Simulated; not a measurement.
Reactions of CH$_{3}$Cl (`CCl`).

Gas-phase electronic energies from the program, PBE0-D4/def2-TZVP geometries. CBS: MP2 limit from def2 TZ/QZ plus the TZ coupled-cluster correction, frozen cores. Small cases extrapolate CCSD(T) itself. DFT in def2-TZVPP. No spin–orbit coupling; open shells (•) take unrestricted orbitals. Spin–orbit coupling would lower the free atoms: a little for C, Cl. One conformer a species, not always the lowest.

```csv
reaction,CCSD(T)/CBS(def2) (kJ/mol)
`CCl` → `[CH3]`• + Cl•,368
`CCl` + `[OH][Al]([OH])[O][SiH3]` → `C[O][Al]([OH])[O][SiH3]` + HCl,37
`CCl` → `[CH2]` (triplet) + HCl,408
`CCl` → C• + Cl• + 3 H•,1654
`CCl` + `CCF` → `CC(C)F` + HCl,?
```

Problem. Fill in the missing values. (Estimate.)

Solution. The calculation gave: `CCl` + `CCF` → `CC(C)F` + HCl: -44.8 kJ/mol.

Largest T1 diagnostic: 0.012, for `[OH][Al]([OH])[O][SiH3]`.

Extrapolated directly: `CCl` → `[CH3]`• + Cl•; `CCl` → `[CH2]` (triplet) + HCl; `CCl` → C• + Cl• + 3 H•.

Wall times of runs on species here: PBE0-D4/def2-TZVP vibrational analysis (7 runs), 1.5 s to 2 min each. They ran on 2 threads of AMD EPYC 7R13 (where recorded), plus one NVIDIA H100 GPU for one of the runs. Some shared hosts and GPUs; development build.
